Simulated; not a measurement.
Someone proposes this structure and relaxes it. ClH6Si3 (charge +1), drawn as [SiH2+][SiH2][SiH2]Cl.

```xyz
10

Si     0.2451    -0.8980    -0.2487
Si    -1.6399     0.1672     0.2949
Cl    -1.8859     1.8231    -0.9623
Si     1.9680     0.5039    -0.0227
H      0.1634    -1.3542    -1.6440
H      0.4307    -2.0545     0.6401
H     -1.5578     0.6196     1.6915
H     -2.7818    -0.7455     0.1371
H      2.0033     1.7507    -0.8012
H      3.0550     0.1878     0.9155
```
Charge +1, spin multiplicity 1.

**Question.** Describe the outcome of relaxing it with PBE0-D3(BJ)/def2-TZVP, restricted.

**Answer.** After 31 energy evaluations the energy has fallen by 32.4 kcal/mol and it rearranges, SMILES [SiH2]1[SiH2][Cl+][SiH2]1. Against the intended bonding: Newly counted as bonds: Cl3–Si4 (4.18 → 2.24 Å). The end point (C2v): minimum.

Final geometry:
Distances (Å): Si1–Si2 2.351, Si1–Si4 2.351, Si1–H5 1.478, Si1–H6 1.478, Si2–Cl3 2.236, Si2–H7 1.476, Si2–H8 1.476, Cl3–Si4 2.236, Si4–H9 1.476, Si4–H10 1.476; angles (°): Si2–Si1–Si4 85.5, Si2–Si1–H5 113.1, Si2–Si1–H6 113.1, Si4–Si1–H5 113.1, Si4–Si1–H6 113.2, H5–Si1–H6 115.3, Si1–Si2–Cl3 91.7, Si1–Si2–H7 119.8, Si1–Si2–H8 119.8, Cl3–Si2–H7 102.0, Cl3–Si2–H8 102.0, H7–Si2–H8 114.1, Si2–Cl3–Si4 91.1, Si1–Si4–Cl3 91.7, Si1–Si4–H9 119.8, Si1–Si4–H10 119.7, Cl3–Si4–H9 102.0, Cl3–Si4–H10 102.0, H9–Si4–H10 114.1.

Bonds are judged by distance (1.2 times the sum of covalent radii, 1.32 for bridging hydrogen, 1.5 where pieces are held stiffly; atoms across a flat four-ring of two O, N, S or halogen bridges, and doubly bridged s-block atoms, are not joined).
